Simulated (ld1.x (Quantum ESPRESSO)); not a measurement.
## Pseudopotential generation for Yb: TM, PBE, scalar-relativistic.

The input file (ld1.x (Quantum ESPRESSO) 7.5):

```
&input
   title='Yb', zed=70., rel=1, dft='PBE', iswitch=3,
   config='[Xe] 4f14 5d0 6s1.5 6p0.5',
   nld=4, rlderiv=1.70, eminld=-6.0, emaxld=5.0, deld=0.02
 /
 &inputp
   pseudotype=2, tm=.true., lloc=0,
   nlcc=.false.,
   file_pseudopw='Yb.UPF', file_wfcaegen='ae.wfc', file_wfcncgen='nc.wfc', file_beta='beta', file_chi='chi'
 /
4
5P  2  1   6.00   0.00  1.55  1.55  0.0
5D  3  2   0.00   0.00  0.65  0.65  0.0
4F  4  3  14.00   0.00  0.60  0.60  0.0
5S  1  0   2.00   0.00  1.45  1.45  0.0
 &test
   configts(1)='4f14 5s2 5p6 5d0 6s1.5 6p0.5'
 /
```

Command:

```bash
ld1.x < Yb.in > Yb.out
```

The program printed (shortened: banner, matrices, multipoles, cross overlaps and the repeated all-electron block are left out):

```
[... start of the log left out ...]
     s(2P/2P) =  1.000000  <r> =   0.0741  <r2> =    0.0067  r(max) =   0.0572
     s(3S/3S) =  1.000000  <r> =   0.2167  <r2> =    0.0537  r(max) =   0.1997
     s(3P/3P) =  1.000000  <r> =   0.2162  <r2> =    0.0542  r(max) =   0.1972
     s(4S/4S) =  1.000000  <r> =   0.4879  <r2> =    0.2688  r(max) =   0.4557
     s(4P/4P) =  1.000000  <r> =   0.5182  <r2> =    0.3057  r(max) =   0.4790
     s(3D/3D) =  1.000000  <r> =   0.1961  <r2> =    0.0451  r(max) =   0.1595
     s(5S/5S) =  1.000000  <r> =   1.2082  <r2> =    1.6463  r(max) =   1.0661
     s(5P/5P) =  1.000000  <r> =   1.4494  <r2> =    2.4012  r(max) =   1.2386
     s(4D/4D) =  1.000000  <r> =   0.5601  <r2> =    0.3644  r(max) =   0.4912
     s(4F/4F) =  1.000000  <r> =   0.7896  <r2> =    0.8784  r(max) =   0.4851
     s(5D/5D) =  1.000000  <r> =   3.5860  <r2> =   16.9814  r(max) =   2.0678
     s(6S/6S) =  1.000000  <r> =   3.8693  <r2> =   17.1104  r(max) =   3.2430
     s(6P/6P) =  1.000000  <r> =   5.6967  <r2> =   37.6581  r(max) =   4.6021

     ------------------------ End of All-electron run ------------------------

     --------------------- Generating NC pseudopotential ---------------------

      Generating local pot.: lloc=0, matching radius rcloc =   1.4500

      Wfc   5P  rcut= 1.532  Using Troullier-Martins method

      Wfc   5D  rcut= 0.655  Using Troullier-Martins method

      Wfc   4F  rcut= 0.607  Using Troullier-Martins method

     ------------------- End of pseudopotential generation -------------------

     Computing logarithmic derivative in   1.70365

 %%%%%%%%%%%%%%%%%%%%%%%%%%%%%%%%%%%%%%%%%%%%%%%%%%%%%%%%%%%%%%%%%%%%%%%%%%%%%%
     Error in routine run_pseudo (1):
     Errors in PS-KS equation
 %%%%%%%%%%%%%%%%%%%%%%%%%%%%%%%%%%%%%%%%%%%%%%%%%%%%%%%%%%%%%%%%%%%%%%%%%%%%%%

     stopping ...
```

The run stopped because the pseudo-atom solver did not find the valence states with the expected number of nodes, which is the usual sign of a ghost state.

The run took about 1.1 s on one core of a shared server CPU.
